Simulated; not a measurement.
Ionisation ladder of terbium, from Tb XXIII to Tb XLIV. Each ion is in the ground configuration listed by NIST, and IE = E(next ion) - E(this ion). Method: Dirac Kohn-Sham, PBE, spin-unpolarised, spherical densities, point nucleus; open shells are shared between the two j in proportion to 2j + 1; computed with a radial shooting solver on a logarithmic mesh with Libxc functionals.

species         configuration  IE, Delta-SCF (eV)  <r> HOMO (bohr)  IE, NIST (eV)       kind  error (eV)
Tb XXIII             [Kr] 4d7              737.18            0.550            732     theory        +5.2
Tb XXIV              [Kr] 4d6              778.37            0.545            772     theory        +6.4
Tb XXV               [Kr] 4d5              820.18            0.539            816     theory        +4.2
Tb XXVI              [Kr] 4d4              862.59            0.533            866     theory        -3.4
Tb XXVII             [Kr] 4d3              905.59            0.528            909     theory        -3.4
Tb XXVIII            [Kr] 4d2              949.17            0.522            954     theory        -4.8
Tb XXIX              [Kr] 4d1              993.32            0.517            997     theory        -3.7
Tb XXX                   [Kr]              1183.2            0.512           1165     theory       +18.2
Tb XXXI     [Ar] 3d10 4s2 4p5              1228.5            0.508           1208     theory       +20.5
Tb XXXII    [Ar] 3d10 4s2 4p4              1274.2            0.504           1256     theory       +18.2
Tb XXXIII   [Ar] 3d10 4s2 4p3              1320.1            0.501           1301     theory       +19.1
Tb XXXIV    [Ar] 3d10 4s2 4p2              1366.3            0.497           1393     theory       -26.7
Tb XXXV     [Ar] 3d10 4s2 4p1              1412.6            0.493           1443     theory       -30.4
Tb XXXVI        [Ar] 3d10 4s2              1568.9            0.474           1559     theory        +9.9
Tb XXXVII       [Ar] 3d10 4s1              1617.0            0.472           1610  semi-emp.        +6.6
Tb XXXVIII          [Ar] 3d10              2765.4            0.211           2750     theory       +15.4
Tb XXXIX             [Ar] 3d9              2873.4            0.209           2852     theory       +21.4
Tb XL                [Ar] 3d8              2983.0            0.207           2961     theory       +22.0
Tb XLI               [Ar] 3d7              3094.0            0.205           3078     theory       +16.0
Tb XLII              [Ar] 3d6              3206.5            0.203           3189     theory       +17.5
Tb XLIII             [Ar] 3d5              3320.4            0.202           3300     theory       +20.4
Tb XLIV              [Ar] 3d4              3435.7            0.200           3458     theory       -22.3

Reference values: NIST Atomic Spectra Database (exp. = measured, semi-emp. = semi-empirical, theory = theoretical value adopted there). Errors are taken from the NIST values before rounding. The ionisation energy per charge of the ion left behind rises most, in proportion, at Tb XXXVIII ([Ar] 3d10), from 43.703 to 72.773 eV. Spin polarisation and multiplet splitting are left out, so open shells lie too high by an amount that depends on their filling. Sharing an open shell by 2j + 1 raises it above the true ground level by a part of the spin-orbit splitting, which enters the differences from NIST.

Beside tabulated values, note that spin-unpolarised runs miss the spin-polarisation part of the exchange energy of open shells.

Time and hardware: 23 timed runs behind this took 0.08 to 0.12 s of wall time each (median 0.1 s), on one thread (processor not recorded).
